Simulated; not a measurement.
Reactions of C₂H₉BSSi, SMILES `CCBS[SiH3]`.

Calculated with an electronic-structure code (gas phase, PBE0-D4/def2-TZVP geometries, no zero-point term in ΔE). CCSD(T)/CBS adds triple-zeta CCSD(T) − MP2 to the extrapolated MP2 energy (def2 sets, frozen cores). This one scheme is used for every species. For As outer-core shells are correlated without core-valence functions, which leaves a few kJ/mol of doubt a bond. Scalar relativity is left out up to krypton. One conformer a species, not always the lowest.

```json
{"reaction": "`CCBS[SiH3]` + H₂O → `CCBO` + `[SiH3]S`", "CCSD(T)/CBS(def2) (kcal/mol)": "-10.7"}
{"reaction": "`CCBS[SiH3]` + `[SiH3]C[AsH2]` → `[SiH3]C[AsH][SiH3]` + `CCBS`", "CCSD(T)/CBS(def2) (kcal/mol)": "?"}
{"reaction": "`CCBS[SiH3]` + `C=C[Si](N)(O)F` → `C=C[Si](N)(F)O[SiH3]` + `CCBS`", "CCSD(T)/CBS(def2) (kcal/mol)": "-12.5"}
{"reaction": "`CCBS[SiH3]` + `[OH][Al]([F])[F]` → `CC[O][Al]([F])[F]` + `BS[SiH3]`", "CCSD(T)/CBS(def2) (kcal/mol)": "21.2"}
```

Question: Fill in the missing values. (An estimate is asked.)

Answer: the program gave: `CCBS[SiH3]` + `[SiH3]C[AsH2]` → `[SiH3]C[AsH][SiH3]` + `CCBS`: +5.7 kcal/mol.

Largest T1 diagnostic: 0.014, for `BS[SiH3]`.

Wall times of runs on species here: PBE0-D4/def2-TZVP vibrational analysis (10 runs), 0.8 s to 4.3 min each. They ran on 2 to 4 threads of various AMD EPYC and Arm Neoverse processors (where recorded). Some shared hosts; development build.
